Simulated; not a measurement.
Isolated molecules relaxed with PBE0-D4/def2-TZVP; ΔE leaves out vibrations. CCSD(T)/CBS adds triple-zeta CCSD(T) − MP2 to the extrapolated MP2 energy (def2 sets, frozen cores). This one scheme is used for every species. Functionals use def2-TZVPP. B3LYP here is the variant with VWN-RPA as its local correlation; programs differ in this. HSE06 is defined as in plane-wave codes. One conformer a species, not always the lowest.

`CC(C)[Si]Cl` + H₂O → `O[Si]Cl` + `CCC`  (formal hydrolysis of the Si–C bond)

```
             level  ΔE (kJ/mol)  difference from CCSD(T)/CBS
       LDA (SPW92)       -162.4                         -1.5
            PBE-D4       -160.0                          0.9
         revPBE-D4       -153.9                          7.0
         r2SCAN-D4       -170.9                        -10.0
            B97M-V       -175.2                        -14.3
           PBE0-D4       -160.6                          0.3
          B3LYP-D4       -170.0                         -9.1
        r2SCANh-D4       -170.2                         -9.3
        r2SCAN0-D4       -169.3                         -8.4
          HSE06-D4       -160.7                          0.2
          BHLYP-D4       -173.1                        -12.2
      CAM-B3LYP-D4       -177.1                        -16.2
           ωB97X-V       -170.3                         -9.4
           ωB97M-V       -170.6                         -9.7
            B2PLYP       -178.3                        -17.4
          PBE-QIDH       -165.8                         -4.9
               PBE       -169.2                         -8.3
            revPBE       -172.5                        -11.6
            r2SCAN       -173.4                        -12.5
              PBE0       -168.8                         -7.9
             B3LYP       -184.8                        -23.9
           r2SCANh       -172.9                        -12.0
           r2SCAN0       -172.3                        -11.4
             HSE06       -168.5                         -7.6
             BHLYP       -185.9                        -25.0
         CAM-B3LYP       -185.8                        -24.9
           LC-ωPBE       -172.2                        -11.3
       HF/def2-SVP       -179.0                        -18.1
      MP2/def2-SVP       -163.1                         -2.2
     CCSD/def2-SVP       -163.6                         -2.7
     HF/def2-TZVPP       -191.9                        -31.0
    MP2/def2-TZVPP       -163.2                         -2.3
SCS-MP2/def2-TZVPP       -169.4                         -8.5
   CCSD/def2-TZVPP       -167.6                         -6.7
CCSD(T)/def2-TZVPP       -163.8                         -2.9
     HF/def2-QZVPP       -192.5                        -31.6
    MP2/def2-QZVPP       -161.8                         -0.9
SCS-MP2/def2-QZVPP       -168.0                         -7.1
     MP2/CBS(def2)       -160.4                          0.5
    CCSD/CBS(def2)       -164.7                         -3.8
       CCSD(T)/CBS       -160.9                            0
```

Largest T1 diagnostic among the species: 0.014.

The D4 term adds +14.8 kJ/mol with B3LYP and +8.2 kJ/mol with PBE0; it sums over pairs of atoms, weighted by their polarisabilities, and B3LYP, whose exchange is more repulsive, gets the larger term. Leaving LDA and LC-ωPBE aside and taking each functional with its dispersion term where it has one, the values spread over 24.4 kJ/mol, from B2PLYP to revPBE-D4. LDA lies +6.8 kJ/mol from PBE without D4. In def2-TZVPP, CCSD(T) changes the Hartree–Fock value by +28.1 kJ/mol (the triples alone add +3.8 kJ/mol) and MP2 changes it by +28.6 kJ/mol.

CCSD(T)/CBS has its own doubt, a few kJ/mol and more with outer-core shells, so smaller differences from it don't rank the levels.

Wall-clock times of runs on species here (3 to 12 atoms): HSE06-D4/def2-TZVPP single point, 1.2 s on 2 threads; PBE-D4/def2-TZVPP single point (4 runs), 0.25 to 3.5 s each on 2 to 4 threads; r2SCAN0-D4/def2-TZVPP single point (4 runs), 0.4 to 7 s each on 2 to 4 threads; LC-wPBE/def2-TZVPP single point, 3.5 s on 4 threads; PBE0-D4/def2-TZVP relaxation (4 runs), 0.8 to 81 s each on 2 to 4 threads; PBE0-D4/def2-TZVP vibrational analysis (4 runs), 0.8 s to 3.3 min each on 2 to 4 threads. The processor was Arm Neoverse V1 (where recorded). Some hosts were shared with other jobs. The program was a development build.
